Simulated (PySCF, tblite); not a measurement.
Isomers of C3H2F2O2, one GFN2-xTB conformer each. Single-point energies are computed at PBE0/pcSseg-1 (PySCF, gas phase, no added dispersion term), electronic only.

```csv
SMILES,GFN2-xTB relative energy (kJ/mol)
O=C(F)CC(=O)F,0.0
O=C(O)C=C(F)F,26.2
```

Conformers: `[O:1]=[C:2]([F:3])[CH2:4][C:5](=[O:6])[F:7]` with O1–C2–C4–C5 0°, C2–C4–C5–O6 110°; `[O:1]=[C:2]([OH:3])[CH:4]=[C:5]([F:6])[F:7]` with O1–C2–O3–H 0°, O1–C2–C4–C5 0°.

Problem. What does PBE0/pcSseg-1 give for the same structures?

Solution. 
| SMILES | PBE0/pcSseg-1 E (Eh) | PBE0/pcSseg-1 (kJ/mol) | GFN2-xTB (kJ/mol) | point group |
| --- | --- | --- | --- | --- |
| O=C(F)CC(=O)F | -465.15477 | 0.0 | 0.0 | C1 |
| O=C(O)C=C(F)F | -465.12784 | 70.7 | 26.2 | Cs |

Both levels put the same isomer lowest. As drawn, the higher has an O–H bond, a C(=O)–O unit and two fluorines on one carbon, which the lower lacks.

Problem. Which frontier levels, dipoles and rotational constants go with these structures?

Solution. 
```csv
SMILES,"HOMO (eV, PBE0/pcSseg-1)",LUMO (eV),dipole (D),"A, B, C (MHz)"
O=C(F)CC(=O)F,-9.68,-1.16,3.12,"5631, 1615, 1500"
O=C(O)C=C(F)F,-8.39,-1.32,2.00,"6178, 1659, 1308"
```

Problem. What happens when harmonic zero-point energies from GFN2-xTB frequencies are added?

Solution. 
```json
{"SMILES": "O=C(F)CC(=O)F", "ZPE (kJ/mol)": "128.5", "electronic (kJ/mol)": "0.0", "with ZPE (kJ/mol)": "0.0"}
{"SMILES": "O=C(O)C=C(F)F", "ZPE (kJ/mol)": "129.9", "electronic (kJ/mol)": "70.7", "with ZPE (kJ/mol)": "72.1"}
```

The zero-point energies span 1.4 kJ/mol. The order is unchanged.

Wall-clock times with 9 atoms in the input, where recorded: PBE0/pcSseg-1 NMR shielding in PySCF (2 runs), 12 to 19 s each. They ran on one thread of Arm Neoverse N1 (where recorded). Each time covers all that its run computed. Some hosts were shared, so the times are rough.
